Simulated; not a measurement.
Values are calculated unless marked as measured or tabulated.
Exchange energies: the exact (Fock) value of the Kohn-Sham orbitals and density-functional approximations, as 100 (|E| - |E exact|)/|E exact|, negative where the magnitude is too small. Species: Zn [Ar] 3d10 4s2; Zr4+ [Kr]. Level of theory: non-relativistic Kohn-Sham, PBE, spin-polarised, spherical densities, point nucleus (a radial shooting solver on a logarithmic mesh with Libxc functionals). Every spin shell is full or empty, so the densities are truly spherical. Functionals are evaluated on that one density, not self-consistently.

exact (hartree): Zn -69.4351; Zr4+ -109.439
LDA: Zn -5.62; Zr4+ -5.39
PW91: Zn +0.41; Zr4+ -0.03
OPTX: Zn +1.05; Zr4+ +0.95
APBE: Zn +0.88; Zr4+ +0.35
TPSS: Zn +0.35; Zr4+ -0.19
r2SCAN: Zn +0.26; Zr4+ -0.06
MS2: Zn -0.03; Zr4+ -0.50
MVS: Zn +0.25; Zr4+ +0.03

Time and hardware: of two timed runs behind this, the shorter took 0.2 s of wall time and the longer 0.21 s, on one thread (processor not recorded).
